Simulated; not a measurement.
Species: K4+. Configuration: [Ne] 3s2 3p3. Calculated with a radial shooting solver on a logarithmic mesh with Libxc functionals: non-relativistic Kohn-Sham, BLYP, spin-polarised, spherical densities, point nucleus; open shells are filled with parallel spins first.

Normalised radial functions P(r) = r R(r), r in bohr:

r	2p up	3p down	3d up
0.002645	0.0015	0.0005	0.0000
0.003362	0.0024	0.0009	0.0000
0.004274	0.0038	0.0014	0.0000
0.00539	0.0060	0.0022	0.0000
0.006853	0.0095	0.0035	0.0000
0.008711	0.0151	0.0056	0.0000
0.01107	0.0239	0.0088	0.0000
0.01397	0.0369	0.0136	0.0001
0.01775	0.0576	0.0213	0.0002
0.02257	0.0890	0.0328	0.0004
0.02869	0.1360	0.0501	0.0008
0.03648	0.2046	0.0753	0.0015
0.046	0.2985	0.1097	0.0028
0.05848	0.4312	0.1580	0.0054
0.07434	0.6057	0.2207	0.0102
0.0945	0.8216	0.2967	0.0188
0.1192	1.0592	0.3767	0.0331
0.1515	1.3089	0.4527	0.0578
0.1926	1.5183	0.4983	0.0975
0.2448	1.6308	0.4819	0.1579
0.3113	1.5955	0.3714	0.2444
0.3925	1.4043	0.1584	0.3551
0.499	1.0774	-0.1582	0.4939
0.6344	0.7018	-0.5150	0.6435
0.8064	0.3751	-0.8159	0.7783
1.017	0.1624	-0.9610	0.8551
1.293	0.0504	-0.9101	0.8355
1.644	0.0106	-0.6911	0.7040
2.089	0.0014	-0.4131	0.4961
2.656	0.0001	-0.1862	0.2809
3.35	0.0000	-0.0612	0.1239
4.258	0.0000	-0.0124	0.0372

2p up: eigenvalue -343.96 eV, 0 radial nodes, <r> = 0.350 bohr, 90 % of the charge inside 0.578 bohr. 3p down (empty): eigenvalue -68.456 eV, 1 radial node at r = 0.446 bohr, <r> = 1.26 bohr, 90 % of the charge inside 1.91 bohr. 3d up (empty): eigenvalue -46.603 eV, 0 radial nodes, <r> = 1.37 bohr, 90 % of the charge inside 2.17 bohr.

The calculation behind this took 0.17 s (wall time) on one thread (processor not recorded).
